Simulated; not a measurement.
Correlation energies from several functionals, in hartree. Species: Mc [Rn] 5f14 6d10 7s2 7p3; Pd [Kr] 4d10. Calculated with a radial shooting solver on a logarithmic mesh with Libxc functionals: non-relativistic Kohn-Sham, exchange-only B88, spin-polarised, spherical densities, point nucleus. Every spin shell is full or empty, so the densities are truly spherical. Functionals are evaluated on that one density, not self-consistently.

functional	Mc	Pd
PW92	-12.515	-4.3387
PZ	-12.532	-4.3366
Wigner	-6.1762	-2.4550
PBE	-7.6150	-2.4106
AM05	-11.882	-4.0346
OP (B88)	-6.3036	-2.2447
TPSS	-7.6069	-2.4124
SCAN	-7.6669	-2.4172
r2SCAN	-7.6688	-2.4307
B95	-9.5371	-2.9191
Tao-Mo	-7.4816	-2.3257

Of two timed runs behind this, the shorter took 0.18 s of wall time and the longer 0.32 s, on one thread (processor not recorded).
